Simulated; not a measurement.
CH6OSSi2 (`CS[Si]O[SiH3]`), relaxed with RKS PBE-D4/def2-SVP from a rough embedded geometry. The force threshold is 0.03 eV/Å; the program also tests the step.

Total charge 0; spin multiplicity 1.

Start:

```xyz
11

C    -1.460    0.977   -1.569
S    -0.686   -0.429   -2.382
Si    1.047   -0.748   -1.195
O     0.680   -0.417    0.390
Si    1.254   -0.757    1.900
H    -1.838    0.718   -0.577
H    -2.405    1.240   -2.160
H    -0.860    1.886   -1.576
H     2.523   -0.021    2.090
H     1.466   -2.198    2.124
H     0.280   -0.252    2.953
```

```json
{"step": "1", "energy (eV)": "-29746.6851", "largest force (eV/Å)": "2.086", "largest move (Å)": "0.000"}
{"step": "2", "energy (eV)": "-29746.9516", "largest force (eV/Å)": "0.561", "largest move (Å)": "0.195"}
{"step": "3", "energy (eV)": "-29747.0518", "largest force (eV/Å)": "0.441", "largest move (Å)": "0.190"}
{"step": "4", "energy (eV)": "-29747.0949", "largest force (eV/Å)": "0.414", "largest move (Å)": "0.130"}
{"step": "5", "energy (eV)": "-29747.1141", "largest force (eV/Å)": "0.173", "largest move (Å)": "0.081"}
{"step": "6", "energy (eV)": "-29747.1208", "largest force (eV/Å)": "0.073", "largest move (Å)": "0.080"}
{"step": "7 (rejected)", "energy (eV)": "-29747.1206", "largest force (eV/Å)": "0.433", "largest move (Å)": "0.194"}
{"step": "8", "energy (eV)": "-29747.1267", "largest force (eV/Å)": "0.056", "largest move (Å)": "0.097"}
{"step": "9", "energy (eV)": "-29747.1301", "largest force (eV/Å)": "0.082", "largest move (Å)": "0.098"}
{"step": "10 (rejected)", "energy (eV)": "-29747.1292", "largest force (eV/Å)": "0.304", "largest move (Å)": "0.146"}
{"step": "11 (rejected)", "energy (eV)": "-29747.1293", "largest force (eV/Å)": "0.108", "largest move (Å)": "0.073"}
{"step": "12", "energy (eV)": "-29747.1322", "largest force (eV/Å)": "0.020", "largest move (Å)": "0.036"}
{"step": "13", "energy (eV)": "-29747.1346", "largest force (eV/Å)": "0.041", "largest move (Å)": "0.073"}
{"step": "14", "energy (eV)": "-29747.1361", "largest force (eV/Å)": "0.176", "largest move (Å)": "0.110"}
{"step": "15", "energy (eV)": "-29747.1386", "largest force (eV/Å)": "0.137", "largest move (Å)": "0.072"}
{"step": "16", "energy (eV)": "-29747.1424", "largest force (eV/Å)": "0.018", "largest move (Å)": "0.076"}
{"step": "17", "energy (eV)": "-29747.1448", "largest force (eV/Å)": "0.126", "largest move (Å)": "0.152"}
{"step": "18", "energy (eV)": "-29747.1464", "largest force (eV/Å)": "0.074", "largest move (Å)": "0.029"}
{"step": "19", "energy (eV)": "-29747.1483", "largest force (eV/Å)": "0.030", "largest move (Å)": "0.064"}
{"step": "20", "energy (eV)": "-29747.1491", "largest force (eV/Å)": "0.103", "largest move (Å)": "0.152"}
{"step": "21", "energy (eV)": "-29747.1502", "largest force (eV/Å)": "0.054", "largest move (Å)": "0.019"}
{"step": "22", "energy (eV)": "-29747.1512", "largest force (eV/Å)": "0.009", "largest move (Å)": "0.029"}
{"step": "23", "energy (eV)": "-29747.1518", "largest force (eV/Å)": "0.026", "largest move (Å)": "0.073"}
```

End:

```xyz
11

C    -1.269    1.120   -1.484
S    -0.596   -0.252   -2.496
Si    0.676   -1.449   -1.205
O     0.537   -0.599    0.260
Si    1.098   -0.728    1.846
H    -0.860    1.066   -0.457
H    -2.372    1.036   -1.457
H    -0.987    2.081   -1.956
H     1.981    0.452    2.144
H     1.878   -2.004    2.030
H    -0.085   -0.721    2.774
```

It took 29 s on 4 threads of a server CPU on a shared host, with 0.18 GiB of host memory at the peak.
